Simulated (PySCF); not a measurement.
Species: C7H10OSi.
SMILES with atom numbers: `[CH2:1]=[CH:2][O:3]/[CH:4]=[C:5]1/[CH2:6][SiH2:7][C:8]1=[CH2:9]`

Structure used (GFN2-xTB), in Å, numbered top down from 1:
```
atom  x, y, z in Å
C1     3.8265    0.6677   -0.0497
C2     2.8148   -0.0545   -0.5082
O3     1.5367    0.1884   -0.1444
C4     0.5554   -0.6029   -0.6568
C5    -0.7356   -0.4424   -0.3649
C6    -1.8866   -1.2747   -0.8877
Si7   -3.1262   -0.2088    0.1249
C8    -1.4164    0.5256    0.4976
C9    -0.9022    1.5161    1.2208
H10    4.8336    0.4571   -0.3528
H11    3.6655    1.4811    0.6339
H12    2.9620   -0.8797   -1.2008
H13    0.8815   -1.3919   -1.3314
H14   -1.8055   -2.3257   -0.6129
H15   -1.9772   -1.2326   -1.9725
H16   -4.0494    0.6090   -0.6610
H17   -3.8173   -0.8972    1.2147
H18   -1.5271    2.1614    1.8166
H19    0.1578    1.7130    1.2422
```

NICS is the negative of the GIAO shielding at a point without a nucleus: at the ring centre (0) and 1 Å above and below it (1); zz is the component along the ring normal. Level: GIAO PBE0/pcSseg-1 (PySCF, non-relativistic, gas phase) on the GFN2-xTB geometry, one conformer.

Ring bond lengths (Å), with Mayer bond orders in brackets: C5–C6 1.514 (1.03), C6–Si7 1.923 (0.92), Si7–C8 1.898 (0.90), C8–C5 1.464 (1.05).

Q: What do the NICS probes read (ppm)?

A: 
| ring | type | NICS(0) | NICS(1), two faces | NICS(1)zz, two faces | rms pucker (Å) | centre to ring atoms, mean (Å) |
| --- | --- | --- | --- | --- | --- | --- |
| C5–C6–Si7–C8 | 4-membered ring with Si; formal bonds all single | 2.9 | -1.2 / -1.2 | 3.3 / 3.3 | 0.00 | 1.20 |

Q: What do they say, and how far can they be read as aromaticity?

A: 
- C5–C6–Si7–C8: mean NICS(1)zz 3.3 ppm, deshielded. C6, Si7 have four or more neighbours, and the NICS criterion for π rings isn't applied.

Q: List the ring angles and the Hirshfeld charges of the ring atoms.

A: 
- C5–C6–Si7–C8: C5 102.3° (-0.036 e), C6 90.2° (-0.166 e), Si7 74.8° (+0.347 e), C8 92.7° (-0.103 e); sum 360.0° against 360° for a flat convex ring.

Q: What are the shieldings of the ring atoms and their hydrogens in the same run (means over atoms taken as equivalent)?

A: 
| atoms | environment | σ isotropic (ppm) | principal values of the symmetric part, first atom (ppm) |
| --- | --- | --- | --- |
| C5 | fully substituted alkene carbon | 61.0 | -29.5, 78.5, 134.1 |
| C6 | sp3 carbon bound to silicon | 174.7 | 162.6, 164.8, 196.6 |
| Si7 | SiH2 silicon | 397.5 | 360.2, 391.6, 440.6 |
| C8 | fully substituted alkene carbon | 37.4 | -64.3, 36.2, 140.2 |
| H14 (×2) | methylene hydrogen | 29.67 | 25.8, 27.8, 35.5 |
| H16 (×2) | Si–H hydrogen | 26.91 | 24.4, 24.7, 31.6 |

Run time: the PBE0/pcSseg-1 NMR shielding run behind this (19 atoms in its input) took 81 s of wall time on one thread of Arm Neoverse N1, with a peak memory of 0.93 GiB. The host was shared with other jobs.
